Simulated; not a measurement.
Reactions of `OC=NBF`.

Program: an electronic-structure code. Geometries: PBE0-D4/def2-TZVP. ΔE: electronic, gas phase. CCSD(T)/CBS adds triple-zeta CCSD(T) − MP2 to the extrapolated MP2 energy (def2 sets, frozen cores). This one scheme is used for every species. Double bonds are as drawn, so ΔE can hold a change between cis and trans. Elements past krypton have def2 core potentials. For As, Ge, Te outer-core shells are correlated without core-valence functions, which leaves a few kJ/mol of doubt a bond. Scalar relativity is left out up to krypton. Each species was taken in one conformer, which may not be the lowest.

**Question.** Order these by ΔE at CCSD(T)/CBS, lowest first. (Best estimate.)
A. `O/C=N/BF` + `[OH][GeH3]` → `FB[O][GeH3]` + `N=CO`
B. `O/C=N/BF` → `C=NB(O)F`
C. `O/C=N/BF` → `NB1OC1F`
D. `O/C=N/BF` + `[SiH3]N[SiH3]` → `FBN([SiH3])[SiH3]` + `N=CO`
E. `O/C=N/BF` + `C[Te][SiH](N)F` → `C[Te]BF` + `N[SiH](F)/N=C/O`
F. `O/C=N/BF` + `[AsH3]` → `FB[AsH2]` + `N=CO`
G. `O/C=N/BF` + H₂ → `BN=CO` + H–F
H. `O/C=N/BF` + `C=C(N)[SiH3]` → `C=C(N)BF` + `O/C=N/[SiH3]`

**Answer.** B (-119.0 kJ/mol), A (-69.0 kJ/mol), D (-37.4 kJ/mol), H (+5.5 kJ/mol), E (+16.6 kJ/mol), F (+76.0 kJ/mol), C (+97.0 kJ/mol), G (+106.7 kJ/mol).

Largest T1 diagnostic: 0.015, for `BN=CO`.

Wall times of runs on species here: PBE0-D4/def2-TZVP vibrational analysis (17 runs), 0.15 s to 2.8 min each. They ran on 2 to 4 threads of various AMD EPYC, Arm Neoverse and Intel Xeon processors (where recorded). Some shared hosts; development build.
